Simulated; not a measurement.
Species: Pb4+. Configuration: [Xe] 4f14 5d9 6d1 (not the ground configuration).

Calculated with a radial shooting solver on a logarithmic mesh with Libxc functionals: Dirac Kohn-Sham, PW91, spin-unpolarised, spherical densities, finite nucleus; open shells fill j = l - 1/2 first; Fermi nuclear charge, rms radius 5.5012 fm.

Energy parts (hartree):
part                       energy
total                 -20919.5522
kinetic                24325.3021
electron-nucleus      -52781.3869
Hartree                 7926.9376
exchange-correlation    -390.4050

Orbitals (lengths in bohr, moments of r in powers of bohr; r(max) is where P^2 peaks):
orbital	occ.	eigenvalue (hartree)	r(max)	<r^4>
1s1/2	2	-3233.033	0.009845	3.540e-07
2s1/2	2	-579.3450	0.05739	0.00005072
2p1/2	2	-556.7181	0.04198	0.00002987
2p3/2	4	-476.2424	0.04969	0.00004819
3s1/2	2	-140.4707	0.1615	0.001831
3p1/2	2	-130.1955	0.1504	0.001585
3p3/2	4	-112.2406	0.1660	0.002253
3d3/2	4	-95.24416	0.1289	0.001476
3d5/2	6	-91.42268	0.1331	0.001640
4s1/2	2	-33.23292	0.3628	0.04010
4p1/2	2	-28.77385	0.3603	0.04226
4p3/2	4	-24.37716	0.3919	0.05916
4d3/2	4	-17.08754	0.3831	0.06827
4d5/2	6	-16.26670	0.3927	0.07543
5s1/2	2	-7.11303	0.7893	0.9447
4f5/2	6	-6.82970	0.3475	0.1150
4f7/2	8	-6.64450	0.3520	0.1215
5p1/2	2	-5.58258	0.8269	1.261
5p3/2	4	-4.74802	0.9029	1.822
5d3/2	4	-2.59440	1.041	4.472
5d5/2	5	-2.48893	1.070	5.023
6s1/2	0	-1.92860	1.803	26.42
6p1/2	0	-1.53626	2.016	43.56
6p3/2	0	-1.40308	2.203	59.69
6d3/2	1	-0.91631	2.941	181.4
6d5/2	0	-0.90054	3.004	194.5

The highest occupied level is 6d3/2 at -24.934 eV. The configuration is held as typed, so some empty levels lie below it. The electron density at the nucleus is 2.736e+06 e/bohr^3. The density falls to 0.001 e/bohr^3 at r = 4.14 bohr.

Run time: the run behind this took 0.17 s on one thread (processor not recorded).
